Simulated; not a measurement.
Saddle point of CH5BCl2O, closed shell (CH₃BCl₂ ([CH3][B]([Cl])[Cl]) + H₂O → BHCl₂O ([OH][B]([Cl])[Cl]) + CH₄; bonds formed: C2–H5; dative contacts that become bonds: B1–O6; bonds broken: B1–C2, H5–O6), PBE0-D4/def2-TZVP structure:

```
10
angstrom
B -0.6139 0.1120 -0.4266
C 0.9938 0.3809 0.2811
Cl -0.4304 -0.8385 -1.9638
Cl -1.4556 1.6902 -0.5606
H 0.0164 -0.4550 0.7391
O -1.2015 -0.7725 0.6747
H 1.3443 0.8907 -0.6156
H 1.0236 1.0878 1.1107
H 1.7030 -0.4420 0.4356
H -1.3797 -1.6535 0.3255
```

Energies are electronic, without zero-point energy. Barriers and step energies count from the start structure reached by relaxing down the imaginary mode; all methods use the PBE0-D4 structures, on which another method's saddle can fall below an end. Program: an electronic-structure code. Basis: def2-TZVPP, with def2-QZVPP for the basis limit. Cores are frozen in the correlated methods. B3LYP uses VWN-RPA correlation. Extrapolation: Hartree–Fock as exp(−7.88 √X), correlation as X^−2.97.

```tsv
method	barrier (kJ/mol)	step energy (kJ/mol)
SPW92	105.9	-58.0
PBE-D4	120.6	-89.6
BLYP-D4	?	-107.8
r2SCAN-D4	131.0	-94.2
B97M-V	145.8	-102.1
PBE0-D4	135.2	-86.6
B3LYP-D4	146.0	-104.5
r2SCAN0-D4	141.4	-90.6
BHLYP-D4	?	-103.2
CAM-B3LYP-D4	148.6	-99.5
wB97X-V	146.5	-91.3
wB97M-V	146.2	-89.8
B2PLYP	147.8	-104.9
PBE-QIDH	144.6	-86.0
RPA on PBE	?	-99.5
HF	199.2	-130.8
MP2	142.4	-89.7
CCSD	158.9	-98.5
CCSD(T)	150.5	-94.5
```

Task: Fill in the withheld barriers. (Judge from chemistry; the value comes from the calculation.)

Result: By the calculation: BHLYP-D4 164.4; BLYP-D4 135.7; RPA on PBE 147.9 kJ/mol. Each is the energy of the saddle less that of the start structure, by the same method.

For comparison, the barrier by CCSD(T) at an estimated basis limit (MP2 extrapolated from triple and quadruple zeta, plus CCSD(T) − MP2 in triple zeta) is 151.1 kJ/mol.

T1 diagnostic: at most 0.011.

The step is the kind of ligand exchange by which a precursor binds to a hydroxyl group, or is hydrolysed, in atomic layer deposition of oxides.

Labels in which every atom is bracketed show which atoms are joined, not bond orders.

For scale, one of the runs: CCSD(T)/def2-TZVPP, 247 basis functions, launched by `dft run in.yaml --threads 4 --pin off --events-out ev --progress --plain --max-ram 9574MiB`. Time: 3.4 min of wall clock on 4 CPU threads of an Intel Xeon; the host was shared. Peak host memory: 5.1 GiB.
